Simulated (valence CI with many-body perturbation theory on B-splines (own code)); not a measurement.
**Ts⁶⁸⁺: calculated level list**

Calculated by configuration interaction combined with many-body perturbation theory (CI+MBPT): three valence electrons over a frozen Dirac-Fock core [Kr] 4d10, radial functions for each j: 7 s, 7 p, 7 d, 7 f, 4 g, 2 h, with the one-electron correlation potential Σ1 (screened to all orders), the two-electron term Σ2, the three-electron term Σ3, Breit, model QED; selected single and double excitations, second order for the rest, scaled by the run's own slope (own B-spline code, finite nucleus).

The last digits are not significant, and no measured levels were compared; by estimate large intervals hold to a few tenths of a per cent, small ones and those within an open d or f shell to about a per cent. The list stops below the first excitations out of the core. Only levels of the ground parity were solved; by the run's estimate the other parity begins above the list, which can be wrong where configurations are misplaced. The start configuration was taken from a lighter ion of the sequence.

Levels 1 to 41 of 41, with energies above the lowest level, (4f5/2^3) J=9/2. "Leading %" is the weight of the configuration and term that name the level; weights of strongly mixed levels are sums over their largest components and can fall short. In the jj column 3d3/2^4 stands for four electrons in 3d with j = 3/2. Lifetimes count E1, E2, E3, M1 and M2 decay at the calculated energies, and are blank where another channel may lead or the interval is too uncertain; long ones can be off by a factor of two.

```tsv
No.	Configuration	Term	J	E (eV)	Leading %	Second component	Lifetime	g	Leading jj
1	4f3	4I°	9/2	0.00	53	37 % 4f3 2H°		0.823	4f5/2^3 (99 %)
2	4f3	2D°	3/2	11.06	46	28 % 4f3 4F°		0.819	4f5/2^3 (99 %)
3	4f3	2F°	5/2	18.39	42	36 % 4f3 4G°	27.6 ms	0.820	4f5/2^3 (99 %)
4	4f3	4I°	11/2	54.18	84	15 % 4f3 2H°	439 ns	0.975	4f5/2^2 4f7/2 (100 %)
5	4f3	2G°	9/2	59.52	35	34 % 4f3 4I°	772 ns	0.980	4f5/2^2 4f7/2 (99 %)
6	4f3	2K°	13/2	63.81	62	22 % 4f3 4I°	210 μs	0.982	4f5/2^2 4f7/2 (99 %)
7	4f3	4F°	5/2	64.11	62	24 % 4f3 2D°	768 ns	1.001	4f5/2^2 4f7/2 (100 %)
8	4f3	2G°	7/2	64.50	54	24 % 4f3 4G°	2.70 μs	0.974	4f5/2^2 4f7/2 (100 %)
9	4f3	4F°	3/2	64.57	34	33 % 4f3 4S°	813 ns	1.216	4f5/2^2 4f7/2 (100 %)
10	4f3	2L°	15/2	68.56	56	37 % 4f3 2K°		0.994	4f5/2^2 4f7/2 (99 %)
11	4f3	4G°	7/2	70.01	54	23 % 4f3 2F°	622 ns	1.063	4f5/2^2 4f7/2 (99 %)
12	4f3	4D°	5/2	72.60	38	30 % 4f3 2D°	683 ns	1.064	4f5/2^2 4f7/2 (99 %)
13	4f3	4D°	1/2	72.69	68	32 % 4f3 2P°	1.01 μs	0.201	4f5/2^2 4f7/2 (100 %)
14	4f3	4D°	3/2	72.77	41	38 % 4f3 2D°		1.024	4f5/2^2 4f7/2 (99 %)
15	4f3	2I°	11/2	72.95	45	43 % 4f3 2H°	19.2 μs	1.021	4f5/2^2 4f7/2 (100 %)
16	4f3	2H°	9/2	77.93	40	36 % 4f3 2G°	40.6 μs	1.039	4f5/2^2 4f7/2 (97 %)
17	4f3	2F°	7/2	95.52	49	28 % 4f3 4D°	5.79 μs	1.154	4f5/2^2 4f7/2 (96 %)
18	4f3	4I°	13/2	112.24	77	21 % 4f3 2K°	286 ns	1.058	4f5/2 4f7/2^2 (99 %)
19	4f3	2H°	9/2	118.28	41	36 % 4f3 4F°	352 ns	1.061	4f5/2 4f7/2^2 (100 %)
20	4f3	4I°	15/2	119.69	44	36 % 4f3 2L°	619 ns	1.067	4f5/2 4f7/2^2 (97 %)
21	4f3	2H°	11/2	119.83	61	22 % 4f3 4G°	613 ns	1.097	4f5/2 4f7/2^2 (99 %)
22	4f3	4F°	7/2	120.36	54	39 % 4f3 2G°	374 ns	1.073	4f5/2 4f7/2^2 (100 %)
23	4f3	4S°	3/2	121.99	43	28 % 4f3 2D°	374 ns	1.296	4f5/2 4f7/2^2 (100 %)
24	4f3	4G°	9/2	125.23	56	25 % 4f3 2H°	383 ns	1.116	4f5/2 4f7/2^2 (99 %)
25	4f3	2D°	5/2	125.34	65	24 % 4f3 4F°	604 ns	1.159	4f5/2 4f7/2^2 (99 %)
26	4f3	2P°	1/2	128.09	68	32 % 4f3 4D°	595 ns	0.435	4f5/2 4f7/2^2 (100 %)
27	4f3	2I°	11/2	128.23	40	31 % 4f3 2H°	702 ns	1.064	4f5/2 4f7/2^2 (99 %)
28	4f3	2I°	13/2	128.52	83	17 % 4f3 2K°	1.08 μs	1.040	4f5/2 4f7/2^2 (100 %)
29	4f3	2L°	17/2	129.64	100		1.18 μs	1.046	4f5/2 4f7/2^2 (100 %)
30	4f3	2D°	3/2	131.31	45	42 % 4f3 4D°	342 ns	0.992	4f5/2 4f7/2^2 (99 %)
31	4f3	2F°	5/2	133.07	46	29 % 4f3 4D°	294 ns	0.955	4f5/2 4f7/2^2 (100 %)
32	4f3	4D°	7/2	134.77	49	26 % 4f3 2F°	498 ns	1.230	4f5/2 4f7/2^2 (96 %)
33	4f3	2G°	9/2	139.39	67	29 % 4f3 2H°	941 ns	1.043	4f5/2 4f7/2^2 (98 %)
34	4f3	2G°	7/2	143.84	50	40 % 4f3 2F°	864 ns	1.019	4f5/2 4f7/2^2 (98 %)
35	4f3	2F°	5/2	157.46	75	19 % 4f3 2D°	615 ns	0.921	4f5/2 4f7/2^2 (95 %)
36	4f3	4I°	15/2	173.17	49	43 % 4f3 2K°	290 ns	1.110	4f7/2^3 (98 %)
37	4f3	2G°	9/2	178.67	49	29 % 4f3 4F°	282 ns	1.122	4f7/2^3 (99 %)
38	4f3	2H°	11/2	182.34	50	36 % 4f3 4G°	281 ns	1.123	4f7/2^3 (99 %)
39	4f3	2D°	3/2	183.38	42	39 % 4f3 2P°	276 ns	1.112	4f7/2^3 (100 %)
40	4f3	2D°	5/2	194.38	46	36 % 4f3 2F°	274 ns	1.080	4f7/2^3 (95 %)
41	4f3	2F°	7/2	200.39	60	19 % 4f3 2G°	229 ns	1.116	4f7/2^3 (97 %)
```

The ionisation energy to 4f2 3H_4 of the next ion comes out as 4787.4 eV. All 41 levels together are meant to be complete up to 354.03 eV.

Timing: the calculation behind this took 36 s of wall time on one thread of Intel Xeon at 2.3 GHz. The host was shared with other jobs.
